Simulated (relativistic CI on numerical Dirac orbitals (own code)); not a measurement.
**Sensitivity of the levels of Lv LXXVI to α and to the nuclear radius**

These numbers are calculated, not measured: Dirac-Coulomb-Breit CI, orbitals from a KLI potential per configuration, derivatives by finite differences, unscaled Slater integrals, QED left out (own radial code, finite nucleus).

Configurations in the expansion (outside the closed core [Ar] 3d10): 4s2 4p6 4d5, 4s2 4p6 4d4 4f, 4s2 4p4 4d7, 4s 4p6 4d6, 4s2 4p6 4d4 5s, 4p6 4d7, 4s2 4p6 4d3 5s2, 4p6 4d5 5s2. Levels of other configurations are missing.

With x = (α/α₀)² − 1 an excitation energy changes as ω = ω₀ + qx; K = 2q/ω₀ is the relative enhancement. Terms are leading LS components, so labels can repeat. The field-shift factor is F = δν/δ⟨r²⟩ for the transition from the lowest level.

Lowest level 4s2 4p6 4d5 2D_5/2.

| Level | ω₀ (cm⁻¹) | q (cm⁻¹) | K | F (GHz/fm²) |
| --- | --- | --- | --- | --- |
| 4s2 4p6 4d5 6S_5/2 | 1422712 | 1.586e+06 | 2.23 | 620 |
| 4s2 4p6 4d5 4G_7/2 | 1490594 | 1.58e+06 | 2.12 | 622 |
| 4s2 4p6 4d5 4D_3/2 | 1500784 | 1.586e+06 | 2.11 | 617 |
| 4s2 4p6 4d5 2H_11/2 | 1503680 | 1.57e+06 | 2.09 | 633 |
| 4s2 4p6 4d5 2G_9/2 | 1538003 | 1.579e+06 | 2.05 | 627 |
| 4s2 4p6 4d5 2D_5/2 | 1561973 | 1.584e+06 | 2.03 | 625 |
| 4s2 4p6 4d5 2F_7/2 | 1585439 | 1.583e+06 | 2 | 623 |
| 4s2 4p6 4d5 2S_1/2 | 1595873 | 1.597e+06 | 2 | 619 |
| 4s2 4p6 4d5 2D_3/2 | 1703805 | 1.597e+06 | 1.87 | 639 |
| 4s2 4p6 4d5 6S_5/2 | 2901736 | 3.171e+06 | 2.19 | 1230 |
| 4s2 4p6 4d5 4D_7/2 | 2961282 | 3.169e+06 | 2.14 | 1240 |
| 4s2 4p6 4d5 4G_11/2 | 2968115 | 3.159e+06 | 2.13 | 1250 |
| 4s2 4p6 4d5 4G_9/2 | 2977659 | 3.164e+06 | 2.12 | 1240 |

At this charge energies of transitions that change n are usually good to better than 1 %, and those within a shell (Δn = 0) to a few per cent.
